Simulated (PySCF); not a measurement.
# Telling isomers of C$_{3}$H$_{9}$O$_{2}$PSi$_{2}$ apart by NMR

Theoretical values (PySCF 2.14.0 with density-fitted response routines): GIAO PBE0/pcSseg-1 shieldings, GFN2-xTB structure. No solvent model, equivalent nuclei averaged, single conformer, no relativistic terms.

Referencing at the same level of theory: ¹H, ¹³C against TMS. Splittings of carbon signals by F and P are missing where no couplings were computed. Where no couplings were computed, multiplicities follow the n + 1 count of equivalent neighbours, and m marks all less simple cases (inequivalent or close neighbours, rings, F or P nearby). Shifts are as computed. Against solution values, carbons near 30 ppm lie about +3 ppm off and those near 130 ppm about +5 ppm. Of 1309 compounds with measured shifts, 239 miss one by over three times the rms of a fit or turn the order of signals round; such compounds aren't used in these exercises. OH and NH positions are gas-phase values without hydrogen bonding to other molecules.

(1) Tabulate the signals of `CC(=O)C(=O)[SiH2][SiH2]P`, `C=C[Si@](O)(C=O)[SiH2]P` and their relative energies.

(2) What is the quickest way to tell CC(=O)C(=O)[SiH2][SiH2]P from C=C[Si@](O)(C=O)[SiH2]P?

Answers

(1) 
```tsv
SMILES	carbon types	δC	δH	E rel. (kcal/mol)
CC(=O)C(=O)[SiH2][SiH2]P	2×C 1×CH3	254.6, 214.1, 23.4	4.31 (m, 2H), 3.99 (m, 2H), 2.31 (s, 3H), 0.78 (m, 2H)	17.6
C=C[Si@](O)(C=O)[SiH2]P	2×CH 1×CH2	250.3, 146.0, 138.8	12.25 (m, 1H), 6.70 (m, 1H), 6.42 (m, 1H), 6.30 (m, 1H), 3.88 (m, 1H), 3.83 (m, 1H), 2.29 (br s, 1H), 1.13 (m, 2H)	0.0
```

Energies are electronic energies at PBE0/pcSseg-1 on these geometries, without zero-point or thermal terms, each for the one conformer computed, which needn't be the lowest.

(2) Both give the same number of carbon signals, but DEPT or the intensities differ. The first has a carbonyl carbon (C) at 254.6 ppm, the second a carbonyl carbon (CH) at 250.3 ppm. In the proton spectra the most deshielded non-exchanging signals are 4.31 (m, 2H) and 12.25 (m, 1H).

Of two timed runs behind this (PBE0/pcSseg-1 NMR shielding; inputs of 17 atoms), the shorter took 44 s of wall time and the longer 48 s, on one thread of Arm Neoverse V1. The hosts were shared, so the times are rough.
